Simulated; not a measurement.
The numbers below are computed, except where a source is named.
Po I, configuration [Hg] 6p4. Level of theory: Dirac Kohn-Sham, PBE, spin-unpolarised, spherical densities, point nucleus; open shells fill j = l - 1/2 first (a radial shooting solver on a logarithmic mesh with Libxc functionals).

Radial electron density D(r) = 4 pi r^2 rho(r):

```
   r/bohr * D(r) (the largest magnitude, 158, reaches the edge; | marks zero)
 0.001296 |      *
 0.001509 |        *
 0.001757 |          *
 0.002045 |            *
   0.0024 |               *
 0.002794 |                  *
 0.003253 |                     *
 0.003817 |                         *
 0.004444 |                             *
 0.005173 |                                *
 0.006071 |                                    *
 0.007068 |                                       *
 0.008228 |                                         *
 0.009579 |                                          *
  0.01124 |                                          *
  0.01309 |                                         *
  0.01523 |                                        *
  0.01788 |                                      *
  0.02081 |                                     *
  0.02423 |                                      *
  0.02843 |                                          *
   0.0331 |                                              *
  0.03853 |                                                   *
  0.04486 |                                                      *
  0.05264 |                                                      *
  0.06129 |                                                  *
  0.07135 |                                              *
  0.08372 |                                           *
  0.09747 |                                             *
   0.1135 |                                                 *
   0.1332 |                                                   *
    0.155 |                                                *
   0.1805 |                                        *
   0.2101 |                                *
   0.2465 |                             *
    0.287 |                                *
   0.3341 |                                   *
   0.3921 |                                *
   0.4565 |                         *
   0.5314 |                 *
   0.6236 |           *
    0.726 |         *
   0.8452 |        *
   0.9839 |       *
    1.155 |     *
    1.344 |   *
    1.565 |  *
    1.836 | *
    2.138 |*
    2.489 |*
    2.921 |*
      3.4 *
    3.958 *
    4.608 *
    5.407 *
    6.295 *
    7.329 *
      8.6 *
    10.01 *
```

D(r) has 4 maxima, at r = 0.0104, 0.0478, 0.133, 0.340 bohr, and minima at 0.0205, 0.0851, 0.241 bohr, inside which lie 2.03, 11.02, 30.08 electrons.

Cost: the calculation behind this took 0.25 s on one thread of Arm Neoverse N1. The host was shared with other jobs, which can slow a run.
